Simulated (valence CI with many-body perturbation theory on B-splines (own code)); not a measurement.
Energy levels of Cf XLVIII

Method: configuration interaction combined with many-body perturbation theory (CI+MBPT): five valence electrons over a frozen Dirac-Fock core [Kr] 4d10, radial functions for each j: 7 s, 7 p, 7 d, 7 f, 4 g, 2 h, with the one-electron correlation potential Σ1, the two-electron term Σ2, the three-electron term Σ3, Breit, model QED; selected CI, second order for the rest, scaled by the run's own slope (own B-spline code, finite nucleus).

No measured spectrum was set against this ion. As an estimate, large intervals hold to a few tenths of a per cent, small ones and those within an open d or f shell to about a per cent. Among the levels kept, up to 920 cm⁻¹ of a level comes from second order outside the variational space, and about a tenth of that is noise between levels of different J, which matters for small intervals. Only levels of the ground parity were solved; by the run's estimate the other parity begins above the list, which can be wrong where configurations are misplaced.

Levels 1 to 45 of 194, with energies above the lowest level, (4f5/2^5) J=5/2. "Leading %" is the weight of the configuration and term that name the level; weights of strongly mixed levels are sums over their largest components and can fall short. In the jj column 3d3/2^4 stands for four electrons in 3d with j = 3/2. Lifetimes count E1, E2, E3, M1 and M2 decay at the calculated energies, and are blank where another channel may lead or the interval is too uncertain; long ones can be off by a factor of two.

```
No.  Configuration  Term     J  E (cm⁻¹)  Leading %  Second component  Lifetime       g              Leading jj
  1            4f⁵   ⁴G°   5/2         0         35      20 % 4f⁵ ²F°             0.736          4f5/2^5 (95 %)
  2            4f⁵   ⁶H°   7/2    127420         43      37 % 4f⁵ ⁴G°   11.9 μs   0.965    4f5/2^4 4f7/2 (95 %)
  3            4f⁵   ⁶H°   5/2    139550         32      15 % 4f⁵ ⁴D°   13.7 μs   0.909    4f5/2^4 4f7/2 (92 %)
  4            4f⁵   ⁴F°   3/2    146740         37      33 % 4f⁵ ⁶F°   22.6 μs   0.841    4f5/2^4 4f7/2 (96 %)
  5            4f⁵   ⁶F°   1/2    161540         40      35 % 4f⁵ ⁴D°   5.69 ms  -0.104    4f5/2^4 4f7/2 (92 %)
  6            4f⁵   ²L°  15/2    171180         28      22 % 4f⁵ ²K°             0.992    4f5/2^4 4f7/2 (98 %)
  7            4f⁵   ⁶H°   9/2    174060         27      19 % 4f⁵ ²H°    335 μs   1.006    4f5/2^4 4f7/2 (87 %)
  8            4f⁵   ⁴I°  11/2    187290         22      18 % 4f⁵ ⁴K°   20.6 ms   1.004    4f5/2^4 4f7/2 (91 %)
  9            4f⁵   ²K°  13/2    192820         20      20 % 4f⁵ ⁴L°   9.65 ms   0.996    4f5/2^4 4f7/2 (90 %)
 10            4f⁵   ⁶F°   7/2    201690         21      16 % 4f⁵ ⁴F°   89.7 μs   1.090    4f5/2^4 4f7/2 (79 %)
 11            4f⁵   ⁴G°   9/2    224100         17      17 % 4f⁵ ²G°    273 μs   1.097    4f5/2^4 4f7/2 (80 %)
 12            4f⁵   ⁴P°   5/2    241920         19      16 % 4f⁵ ²D°   49.9 μs   1.278    4f5/2^4 4f7/2 (82 %)
 13            4f⁵   ⁴G°  11/2    250620         26      22 % 4f⁵ ²H°    544 μs   1.126    4f5/2^4 4f7/2 (79 %)
 14            4f⁵   ⁴P°   3/2    263360         27      18 % 4f⁵ ²P°    290 μs   1.536    4f5/2^4 4f7/2 (90 %)
 15            4f⁵   ⁶H°   9/2    288580         31      21 % 4f⁵ ⁴I°   6.05 μs   1.015  4f5/2^3 4f7/2^2 (88 %)
 16            4f⁵   ⁶F°   5/2    294330         32      24 % 4f⁵ ⁶H°   5.28 μs   0.906  4f5/2^3 4f7/2^2 (93 %)
 17            4f⁵   ⁴M°  15/2    302630         34      31 % 4f⁵ ⁴I°   13.4 μs   1.061  4f5/2^3 4f7/2^2 (96 %)
 18            4f⁵   ⁴F°   3/2    305130         48      32 % 4f⁵ ⁶F°   8.16 μs   0.747  4f5/2^3 4f7/2^2 (95 %)
 19            4f⁵   ⁶H°  11/2    305680         41      28 % 4f⁵ ⁴K°   12.0 μs   1.036  4f5/2^3 4f7/2^2 (85 %)
 20            4f⁵   ²P°   1/2    311340         53      41 % 4f⁵ ⁶F°   8.06 μs   0.223  4f5/2^3 4f7/2^2 (91 %)
 21            4f⁵   ²G°   7/2    311350         24      20 % 4f⁵ ⁶F°   7.60 μs   1.024  4f5/2^3 4f7/2^2 (81 %)
 22            4f⁵   ⁶H°  13/2    311800         33      33 % 4f⁵ ⁴L°   14.9 μs   1.049  4f5/2^3 4f7/2^2 (88 %)
 23            4f⁵   ⁴M°  17/2    319350         53      19 % 4f⁵ ⁴L°   17.3 μs   1.016  4f5/2^3 4f7/2^2 (99 %)
 24            4f⁵   ⁴G°   7/2    331420         35      12 % 4f⁵ ⁴F°   14.5 μs   1.022  4f5/2^3 4f7/2^2 (86 %)
 25            4f⁵   ²D°   5/2    334850         19      15 % 4f⁵ ⁴F°   9.13 μs   1.127  4f5/2^3 4f7/2^2 (79 %)
 26            4f⁵   ⁶F°   9/2    338700         30      23 % 4f⁵ ⁴I°   14.9 μs   1.075  4f5/2^3 4f7/2^2 (79 %)
 27            4f⁵   ⁴D°   7/2    342330         28      22 % 4f⁵ ⁶P°   71.1 μs   1.283    4f5/2^4 4f7/2 (63 %)
 28            4f⁵   ⁴L°  15/2    344190         49      22 % 4f⁵ ⁴K°   26.1 μs   1.001  4f5/2^3 4f7/2^2 (96 %)
 29            4f⁵   ⁴H°   9/2    346490         32      24 % 4f⁵ ⁴G°   22.3 μs   1.033  4f5/2^3 4f7/2^2 (92 %)
 30            4f⁵   ²N°  19/2    347020         35      31 % 4f⁵ ⁴M°   3.15 ms   1.029  4f5/2^3 4f7/2^2 (94 %)
 31            4f⁵   ²N°  21/2    349360         47      31 % 4f⁵ ²O°    8.70 s   1.033  4f5/2^3 4f7/2^2 (98 %)
 32            4f⁵   ⁴P°   3/2    349650         37      18 % 4f⁵ ⁶P°   17.8 μs   1.534  4f5/2^3 4f7/2^2 (91 %)
 33            4f⁵   ⁴H°  11/2    353510         23      23 % 4f⁵ ⁴I°   33.9 μs   1.033  4f5/2^3 4f7/2^2 (93 %)
 34            4f⁵   ²M°  17/2    354230         50      28 % 4f⁵ ²L°   12.8 ms   0.999  4f5/2^3 4f7/2^2 (98 %)
 35            4f⁵   ⁴K°  13/2    355680         41      25 % 4f⁵ ²K°   25.7 μs   0.996  4f5/2^3 4f7/2^2 (95 %)
 36            4f⁵   ²K°  13/2    359530         32      25 % 4f⁵ ⁴I°   29.0 μs   1.023  4f5/2^3 4f7/2^2 (96 %)
 37            4f⁵   ⁶F°  11/2    368390         27      24 % 4f⁵ ²I°   15.6 μs   1.098  4f5/2^3 4f7/2^2 (71 %)
 38            4f⁵   ⁴F°   9/2    368560         23      20 % 4f⁵ ²G°   13.3 μs   1.059  4f5/2^3 4f7/2^2 (92 %)
 39            4f⁵   ⁴G°   5/2    369000         39      30 % 4f⁵ ⁴F°   24.0 μs   0.845  4f5/2^3 4f7/2^2 (90 %)
 40            4f⁵   ²K°  15/2    382790         39      24 % 4f⁵ ⁴I°   49.2 μs   1.070  4f5/2^3 4f7/2^2 (94 %)
 41            4f⁵   ⁴D°   7/2    385280         24      21 % 4f⁵ ⁴F°   16.7 μs   1.120  4f5/2^3 4f7/2^2 (82 %)
 42            4f⁵   ⁴G°   5/2    386490         39      25 % 4f⁵ ⁶P°   8.95 μs   1.111  4f5/2^3 4f7/2^2 (92 %)
 43            4f⁵   ²H°  11/2    392860         39      21 % 4f⁵ ²I°             1.000  4f5/2^3 4f7/2^2 (92 %)
 44            4f⁵   ²D°   3/2    397220         27      18 % 4f⁵ ⁴F°   19.2 μs   1.266  4f5/2^3 4f7/2^2 (95 %)
 45            4f⁵   ⁴H°   7/2    397650         29      24 % 4f⁵ ²G°   38.8 μs   0.925  4f5/2^3 4f7/2^2 (90 %)
```

Where two levels of one J and parity lie close, their mixing, g and order are uncertain.

The ionisation energy to 4f⁴ ⁵I4 of the next ion comes out as 2450.9 eV (NIST: 2410 ± 120 eV (theoretical)). All 194 levels together are meant to be complete up to 932210 cm⁻¹.

Cost: the calculation behind this took 5.1 min of wall time on one thread of Intel Xeon at 2.3 GHz. The host was shared, so the time is rough.
